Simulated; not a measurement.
The numbers below are computed, except where a source is named.
Task: Species: Mc I. Configuration: [Rn] 5f14 6d10 7s1.75 7p3.25 (fractional occupations, a model configuration). Level of theory: Dirac Kohn-Sham, LDA (Slater exchange, Perdew-Wang correlation), spin-unpolarised, spherical densities, point nucleus; open shells fill j = l - 1/2 first (a radial shooting solver on a logarithmic mesh with Libxc functionals). Some entries of the table are withheld. Estimate them.

orbital  occ.  eigenvalue (eV)  r(max) (bohr)
1s1/2       2        -208042.3            (1)
2s1/2       2        -42884.27            (2)
2p1/2       2        -41534.19        0.02080
2p3/2       4        -28789.48        0.03351
3s1/2       2              (3)        0.09434
3p1/2       2        -10965.37        0.08583
3p3/2       4        -7865.146         0.1104
3d3/2       4        -7068.280        0.08317
3d5/2       6        -6563.053        0.08901
4s1/2       2        -3346.486         0.2095
4p1/2       2        -3071.102         0.2043
4p3/2       4        -2179.447         0.2491
4d3/2       4        -1789.706         0.2350
4d5/2       6        -1651.783         0.2462
4f5/2       6        -1140.994         0.2002
4f7/2       8        -1100.042         0.2049
5s1/2       2        -895.6921         0.4161
5p1/2       2        -773.8117         0.4201
5p3/2       4        -512.3272         0.5033
5d3/2       4              (4)         0.5177
5d5/2       6              (5)         0.5403
6s1/2       2        -176.2927         0.8152
6p1/2       2        -131.3696            (6)
5f5/2       6        -113.0131         0.5732
5f7/2       8        -105.0740         0.5852
6p3/2       4         -73.0257            (7)
6d3/2       4         -23.2490          1.218
6d5/2       6         -18.3163          1.290
7s1/2    1.75         -17.7961          1.808
7p1/2       2          -8.0379            (8)
7p3/2    1.25          -3.0117            (9)

Result: 
(1) 1s1/2 r(max) (bohr): 0.004776
(2) 2s1/2 r(max) (bohr): 0.03248
(3) 3s1/2 eigenvalue (eV): -11553.22
(4) 5d3/2 eigenvalue (eV): -346.3821
(5) 5d5/2 eigenvalue (eV): -310.5626
(6) 6p1/2 r(max) (bohr): 0.8536
(7) 6p3/2 r(max) (bohr): 1.045
(8) 7p1/2 r(max) (bohr): 2.096
(9) 7p3/2 r(max) (bohr): 2.935

Timing: the run behind this took 0.25 s on one thread (processor not recorded).
